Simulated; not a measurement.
Input:

```yaml
crystal:
  periodic: [false, false, false]
  atoms:
    - { symbol: Si, position_ang: [-0.110998, -0.253324, 0.179335] }
    - { symbol: H, position_ang: [0.078537, 0.139324, 1.784707] }
    - { symbol: O, position_ang: [1.284231, -0.70182, -0.476299] }
    - { symbol: Si, position_ang: [2.664739, -1.455531, -0.975216] }
    - { symbol: H, position_ang: [2.355922, -2.346823, -2.110866] }
    - { symbol: H, position_ang: [3.644315, -0.433395, -1.39002] }
    - { symbol: H, position_ang: [3.215581, -2.249688, 0.142764] }
    - { symbol: F, position_ang: [-0.676235, 1.040646, -0.576798] }
    - { symbol: O, position_ang: [-1.206322, -1.451092, 0.024756] }
    - { symbol: H, position_ang: [-2.130312, -1.262187, -0.03195] }
    - { symbol: O, position_ang: [0.075479, 0.228683, 3.016153] }
    - { symbol: H, position_ang: [-0.159937, -0.668196, 3.233935] }
magnetization:
  spin_polarized: true
  initial_magnetization: 1
basis:
  gaussian: { orbitals: def2-SVP }
hamiltonian:
  xc: hf
phonons: {}
```

Command:

```bash
$ dft run input.yaml --threads 4 --pin off --max-ram 5120MiB --backend cpu --events-out ev --progress --plain --runs-dir out
```

Hardware: 4 threads of Arm Neoverse V1, on a shared host.

Roughly how long does this run take, and how much memory?

78 s, with a peak of 0.37 GiB, for 0 ionic steps.
